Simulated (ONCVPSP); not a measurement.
copper (Cu): ONCV pseudisation with PW91, scalar-relativistic reference atom.

ONCVPSP 4.0.1 input, shortened (lines: element, Z, core and valence counts, functional; n l f; lmax; l rc ep ncon nbas qcut; lloc lpopt rc5 dvloc0; l nproj debl; icmod fcfact rcfact), PW91, scalar-relativistic:

```
  Cu 29.00    5    2  -109134      upf
    1    0    2.00
    2    0    2.00
    2    1    6.00
    3    0    2.00
    3    1    6.00
    3    2   10.00
    4    0    1.00
    2
    0    2.05    0.00    3    8    3.80
    1    2.05    0.07    3    7    4.50
    2    1.05    0.00    3    8   16.50
    4    5    0.90    6.00
    0    2    3.40
    1    2    3.70
    2    3    1.80
    2    0.45    0.90
```

All-electron outer shells of the reference configuration (PW91, scalar-relativistic, ld1.x):

```
shell  level (eV)  outermost node (bohr)  outermost maximum (bohr)
   3p      -72.19                   0.26                      0.62
   3d       -5.11                      –                      0.60
   4s       -4.66                   0.89                      2.27
```

Problem. Estimate the cutoffs (Ha) at which the residual kinetic energy of the hardest occupied pseudo-wave falls to 1 and 0.1 mHa per electron.

Solution. 94 Ha and 109 Ha.

Problem. What does a ghost test show?

Solution. No bound ghost flagged; GHOST(+) flagged for s at 17.8 eV, p at 143.6 eV.

Problem. Which valence shell sets the plane-wave cutoff?

Solution. 3d: 94 Ha for 1 mHa per electron, against 5 Ha for 4s.

Its largest configuration-test error is -9.3 meV (3d10 4s0). 1 of 4 tests not solved or not reliable.

The ONCVPSP run behind this needed 3.4 s of wall time on one thread (processor not recorded).
